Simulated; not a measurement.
All-electron atom: At12+ in [Xe] 4f14 5d5. Method: scalar-relativistic Kohn-Sham, SCAN, spin-polarised, spherical densities, finite nucleus; open shells are filled with parallel spins first (spin-orbit coupling, left out, can overturn this in heavy ions); meta-GGA in the generalised Kohn-Sham scheme; Fermi nuclear charge, rms radius 5.5391 fm; computed with a radial shooting solver on a logarithmic mesh with Libxc functionals.

Normalised radial functions P(r) = r R(r), r in bohr:

```
   r/bohr * 5s down, o 5p up, + 5p down (the largest magnitude, 1.39, reaches the edge; | marks zero, & curves that meet)
 0.001845                             &  *
 0.002442                             &   *
 0.003256                             &   *
 0.004309                             |&   *
 0.005747                             |&   *
 0.007604                             | &  *
  0.01014                             |  &*
  0.01342                             | * &
   0.0179                             *    &
  0.02368                          *  |     &
  0.03133                       *     |      &
  0.04179                     *       |     &
  0.05529                        *    |  &
  0.07375                           & |*
  0.09758                     &       |       *
   0.1301                   &         |          *
   0.1722                         &   |  *
   0.2297                   *         |       &
   0.3039              *              |             &
   0.4053                          *  |      &
   0.5363                  +o         |                *
   0.7153     &                       |                          *
   0.9464      &                      |                    *
    1.252                &            |        *
     1.67                         &   | *
     2.21                            &*
    2.947                             &
      3.9                             &
```

5s down: eigenvalue -385.34 eV, 4 radial nodes at r = 0.0176, 0.0716, 0.185, 0.424 bohr, <r> = 0.770 bohr, 90 % of the charge inside 1.09 bohr. 5p up: eigenvalue -318.37 eV, 3 radial nodes at r = 0.0662, 0.190, 0.457 bohr, <r> = 0.858 bohr, 90 % of the charge inside 1.21 bohr. 5p down: eigenvalue -310.88 eV, 3 radial nodes at r = 0.0662, 0.190, 0.457 bohr, <r> = 0.853 bohr, 90 % of the charge inside 1.21 bohr.

The calculation behind this took 0.31 s of wall time on one thread (processor not recorded).
